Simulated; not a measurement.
`O[SiH2]/C=C/[SiH3]` + `CC[SiH]1CO1` → `C[SiH2]/C=C/[SiH3]` + `OC[SiH]1CO1`  (redistribution)

Calculated with an electronic-structure code (gas phase, PBE0-D4/def2-TZVP geometries, no zero-point term in ΔE). CCSD(T)/CBS adds triple-zeta CCSD(T) − MP2 to the extrapolated MP2 energy (def2 sets, frozen cores). Double bonds are as drawn, so ΔE can hold a change between cis and trans. Functionals use def2-TZVPP. B3LYP here is the variant with VWN-RPA as its local correlation; programs differ in this. HSE06 is defined as in plane-wave codes. Each species was taken in one conformer, which may not be the lowest.

```
             level  ΔE (kJ/mol)  difference from CCSD(T)/CBS
       LDA (SPW92)        146.9                        -13.7
            PBE-D4        142.6                        -18.0
         revPBE-D4        142.4                        -18.2
           BLYP-D4        147.5                        -13.1
         r2SCAN-D4        155.1                         -5.5
            B97M-V        157.7                         -2.9
           PBE0-D4        150.4                        -10.2
          B3LYP-D4        153.9                         -6.7
        r2SCANh-D4        157.0                         -3.6
        r2SCAN0-D4        159.5                         -1.1
          HSE06-D4        150.1                        -10.5
          BHLYP-D4        162.4                          1.8
      CAM-B3LYP-D4        157.6                         -3.0
           ωB97X-V        154.2                         -6.4
           ωB97M-V        155.9                         -4.7
            B2PLYP        158.5                         -2.1
          PBE-QIDH        160.2                         -0.4
               PBE        141.8                        -18.8
            revPBE        139.3                        -21.3
              BLYP        145.7                        -14.9
            r2SCAN        155.0                         -5.6
             B3LYP        152.7                         -7.9
           r2SCANh        156.9                         -3.7
           r2SCAN0        159.4                         -1.2
             BHLYP        161.7                          1.1
         CAM-B3LYP        157.1                         -3.5
RPA@PBE/def2-TZVPP        153.4                         -7.2
       HF/def2-SVP        153.4                         -7.2
     CCSD/def2-SVP        150.5                        -10.1
  CCSD(T)/def2-SVP        149.1                        -11.5
     HF/def2-TZVPP        167.3                          6.7
    MP2/def2-TZVPP        166.6                          6.0
SCS-MP2/def2-TZVPP        164.3                          3.7
   CCSD/def2-TZVPP        160.7                          0.1
CCSD(T)/def2-TZVPP        158.8                         -1.8
    MP2/def2-QZVPP        167.9                          7.3
SCS-MP2/def2-QZVPP        165.7                          5.1
      HF/CBS(def2)        168.2                          7.6
     MP2/CBS(def2)        168.4                          7.8
    CCSD/CBS(def2)        162.5                          1.9
       CCSD(T)/CBS        160.6                            0
```

Largest T1 diagnostic among the species: 0.013.

From r2SCAN to r2SCAN0 (25 % exact exchange), in def2-TZVPP and without D4, ΔE moves by +4.4 kJ/mol. Leaving LDA and LC-ωPBE aside and taking each functional with its dispersion term where it has one, the values spread over 20.0 kJ/mol, from revPBE-D4 to BHLYP-D4. LDA lies +5.0 kJ/mol from PBE without D4.

CCSD(T)/CBS has its own doubt, a few kJ/mol and more with outer-core shells, so smaller differences from it don't rank the levels.

Wall-clock times of runs on species here (11 to 15 atoms): BLYP-D4/def2-TZVPP single point (4 runs), 1.7 to 2.4 s each; PBE0-D4/def2-TZVPP single point (4 runs), 2.7 to 3.5 s each; r2SCAN-D4/def2-TZVPP single point (4 runs), 3.4 to 6 s each; r2SCANh-D4/def2-TZVPP single point (4 runs), 3.9 to 6 s each; wB97M-V/def2-TZVPP single point (4 runs), 9 to 14 s each; CCSD(T)/def2-TZVPP single point (4 runs), 2.8 to 6.1 min each. They ran on 4 threads of Arm Neoverse V1 or Intel Xeon Platinum 8581C (where recorded). Some hosts were shared, and the program was a development build.
